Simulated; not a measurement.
Reactions of CH$_{5}$NOSSi, SMILES `N=C(S)[SiH2]O`.

Gas-phase electronic energies from the program, PBE0-D4/def2-TZVP geometries. CCSD(T)/CBS is the MP2 limit (def2-TZVPP, def2-QZVPP) plus CCSD(T) − MP2 in def2-TZVPP, frozen cores. This one scheme is used for every species. DFT in def2-TZVPP. For Ga, Ge outer-core shells are correlated without core-valence functions, which leaves a few kJ/mol of doubt a bond. Scalar relativity is left out up to krypton. Each species was taken in one conformer, which may not be the lowest. Close contacts that the SMILES don't draw, and that count in the energies: H···B 1.34 Å in `BB[SiH2]O`; Ga···O 2.24 Å in `O[SiH2][CH2][GaH2]`.

| reaction | B2PLYP (kJ/mol) | r2SCAN-D4 (kJ/mol) | CCSD(T)/CBS(def2) (kJ/mol) |
| --- | --- | --- | --- |
| `N=C(S)[SiH2]O` + `BB[SiH3]` → `BB[SiH2]O` + `N=C([SiH3])S` | 16 | 2 | 2 |
| `N=C(S)[SiH2]O` + `OCO` → `OCO[SiH2]O` + `N=CS` | -106 | -100 | -102 |
| `N=C(S)[SiH2]O` + `C=N[SiH2][GeH3]` → `C=N[SiH2][SiH2]O` + `N=[C](S)[GeH3]` | 49 | 50 | 48 |
| `N=C(S)[SiH2]O` + `Cc1ccccc1` → `N=C([SiH3])S` + `Cc1cccc(O)c1` | 163 | 155 | 166 |
| `N=C(S)[SiH2]O` + NH₃ → `N=C(N)S` + `O[SiH3]` | 17 | 18 | 26 |
| `N=C(S)[SiH2]O` + `O[Si](O)(O)O` → `O[SiH2]O[Si](O)(O)O` + `N=CS` | -128 | -122 | -125 |
| `N=C(S)[SiH2]O` + `CO[SiH](O)O` → `CO[SiH](O)O[SiH2]O` + `N=CS` | -127 | -122 | -125 |
| `N=C(S)[SiH2]O` + `[CH3][GaH2]` → `O[SiH2][CH2][GaH2]` + `N=CS` | -29 | -32 | -33 |
| `N=C(S)[SiH2]O` + `[OH][GeH2][NH][SiH3]` → `O[SiH2][NH][GeH2][OH]` + `N=C([SiH3])S` | -7 | -8 | -9 |
| `N=C(S)[SiH2]O` + `FCCl` → `O[SiH2]C(F)Cl` + `N=CS` | 20 | 21 | 21 |

Largest T1 diagnostic: 0.015, for `BB[SiH3]`.

Wall times of runs on species here (4 to 16 atoms): PBE0-D4/def2-TZVPP single point (25 runs), 0.46 to 7.5 s each on 2 to 4 threads, plus one NVIDIA H100 GPU for 5 of the runs; PBE0-D4/def2-TZVP vibrational analysis (14 runs), 7.5 s to 4.1 min each on 2 to 4 threads, plus one NVIDIA H100 GPU for 3 of the runs. They ran on various AMD EPYC, Arm Neoverse and Intel Xeon processors (where recorded). Some hosts and some GPUs were shared with other jobs. The program was a development build.
